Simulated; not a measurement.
Og, configuration [Rn] 5f14 6d10 7s2 7p6 (a chosen configuration; the ground configuration is not known). Method: scalar-relativistic Kohn-Sham, MS2 meta-GGA, spin-polarised, spherical densities, finite nucleus; meta-GGA in the generalised Kohn-Sham scheme; Fermi nuclear charge, rms radius 6.14 fm (estimated from 0.836 A^(1/3) + 0.57 fm); computed with a radial shooting solver on a logarithmic mesh with Libxc functionals.

Normalised radial functions P(r) = r R(r), r in bohr:

```
   r/bohr * 6p (the largest magnitude, 1.15, reaches the edge; | marks zero)
0.0006835                             *
 0.001096                             *
 0.001757                             *
 0.002817                             |*
 0.004516                             | *
 0.007298                             |  *
   0.0117                             |    *
  0.01876                             |     *
  0.03007                             |    *
  0.04821                          *  |
  0.07729                    *        |
   0.1239                             | *
   0.1986                             |          *
   0.3185                  *          |
   0.5106                      *      |
   0.8251                             |                          *
    1.323                             |                  *
    2.121                             |  *
      3.4                             *
    5.451                             *
    8.739                             *
```

6p: eigenvalue -112.02 eV, 4 radial nodes at r = 0.0420, 0.119, 0.264, 0.558 bohr, <r> = 1.00 bohr, 90 % of the charge inside 1.41 bohr.

Cost: the calculation behind this took 0.34 s of wall time on one thread (processor not recorded).
